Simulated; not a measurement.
Results of a calculation; reference values are marked as such.
Polarisability of neutral cadmium, [Kr] 4d10 5s2, at imaginary frequency. Level of theory: non-relativistic Kohn-Sham, LDA (Slater exchange, Perdew-Wang correlation), spin-unpolarised, spherical densities, point nucleus; relativity is left out, which matters for an element this heavy (a radial shooting solver on a logarithmic mesh with Libxc functionals). Response by self-consistent Sternheimer equations with the Hartree and adiabatic LDA kernel.

w (hartree)  alpha1(iw) (bohr^3)  alpha2(iw) (bohr^5)
0.00266                    52.79                527.5
0.0143                     52.53                526.1
0.0360                     51.10                518.4
0.0697                     47.03                494.9
0.118                      39.39                444.3
0.186                      29.56                363.1
0.280                      20.40                264.9
0.413                      13.54                173.1
0.605                      8.894                103.3
0.892                      5.787                57.26
1.35                       3.629                29.64
2.12                       2.072                14.07
3.59                      0.9841                5.789
6.94                      0.3443                1.802
17.5                     0.07534               0.3133

Static values: alpha1 = 52.80 bohr^3 (7.824 angstrom^3; uncoupled 100.4), alpha2 = 527.6 bohr^5, alpha3 = 9450 bohr^7. C6 = 481.0, C8 = 26610, triple-dipole C9 = 17570 atomic units. One-pole (London) frequency 4 C6 / (3 alpha1^2) = 0.230 hartree, against 0.204 for minus the highest occupied eigenvalue. The dipole shielding factor is 1.000, as the force sum rule N/Z = 1.000 demands. Recommended static value: 46 bohr^3 (Schwerdtfeger and Nagle, 2023 table).

Time and hardware: the run behind this took 1.2 s on one thread (processor not recorded).
